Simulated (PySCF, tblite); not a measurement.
Isomers of CH8ClO2Si3 (doublet state). Computed with GFN2-xTB (tblite): harmonic, unscaled wavenumbers at the GFN2-xTB geometry, gas phase. The method is semi-empirical: single wavenumbers can be off by several per cent or more. Modes of hydrogen on silicon can be 10 to 20 % off. One conformer each. Open shells enter through the occupations alone, without spin polarisation, and single modes of such species can be off by tens of per cent.

Electronic energies: B3LYP/pcH-1 single points on the GFN2-xTB geometries (PySCF, gas phase).

```
                    SMILES  electronic energy, lowest = 0 (kcal/mol)
   [SiH2]CO[SiH2]O[SiH2]Cl                                      51.8
[SiH3]O[CH][SiH2]O[SiH2]Cl                                      57.9
    [SiH3]O[SiH]OC[SiH2]Cl                                      55.9
 C[Si@H](O[SiH2])O[SiH2]Cl                                       0.0
```

**Question.** How do GFN2-xTB zero-point energies change the relative energies?

**Answer.** 
```csv
SMILES,ZPE (kcal/mol),of it from modes above 1550 cm⁻¹,electronic (kcal/mol),"with ZPE, lowest = 0 (kcal/mol)",lowest mode (cm⁻¹),rings
C[Si@H](O[SiH2])O[SiH2]Cl,55.0,29.5,0.0,0.0,14i,0
[SiH2]CO[SiH2]O[SiH2]Cl,53.9,28.1,51.8,50.8,6i,0
[SiH3]O[SiH]OC[SiH2]Cl,53.4,27.8,55.9,54.3,25,0
[SiH3]O[CH][SiH2]O[SiH2]Cl,51.1,27.0,57.9,54.1,3,0
```

The zero-point energies span 3.9 kcal/mol, from `[SiH3]O[CH][SiH2]O[SiH2]Cl` to `C[Si@H](O[SiH2])O[SiH2]Cl`. Slightly imaginary modes are left out of the zero-point energy: `C[Si@H](O[SiH2])O[SiH2]Cl` 13.5i cm⁻¹ and `[SiH2]CO[SiH2]O[SiH2]Cl` 5.5i cm⁻¹. The lowest isomer stays, but the order above it changes.

**Question.** And how do the electronic energies of GFN2-xTB itself compare?

**Answer.** `C[Si@H](O[SiH2])O[SiH2]Cl` 0.0; `[SiH2]CO[SiH2]O[SiH2]Cl` 35.9; `[SiH3]O[SiH]OC[SiH2]Cl` 41.3; `[SiH3]O[CH][SiH2]O[SiH2]Cl` 34.1 kcal/mol, lowest = 0. Against the energies above, taken from the same isomer `C[Si@H](O[SiH2])O[SiH2]Cl`, the largest difference is 23.8 kcal/mol.

Wall-clock times with 15 atoms in the input: PySCF (4 runs), 1.8 to 4.3 min each. They ran on one thread of various Arm Neoverse and Intel Xeon processors. The times give a sense of scale. The hosts were shared with other jobs.
